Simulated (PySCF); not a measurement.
CHOS, charge +1, singlet, at a GFN2-xTB geometry.

The PySCF input:
```python
from pyscf import gto, scf, dft

mol = gto.M(
    atom='''
O    -0.051685    0.007582   -1.622180
C     0.028890   -0.021204   -0.402282
S    -0.022332    0.026657    1.103045
H     0.597450   -0.359945   -2.257586
''',
    basis='cc-pvdz',
    charge=1,
    spin=0,
    verbose=4,
)

mf = dft.RKS(mol)
mf.xc = 'pbe'
mf.kernel()
mf.analyze()
```

### Question
What does this run give for the number of basis functions, HOMO-LUMO gap, total energy, HOMO energy?

### Answer

```yaml
number_of_basis_functions: 51
HOMO-LUMO gap: 4.97 eV
total_energy: -511.5002 Eh
HOMO energy: -14.64 eV
```
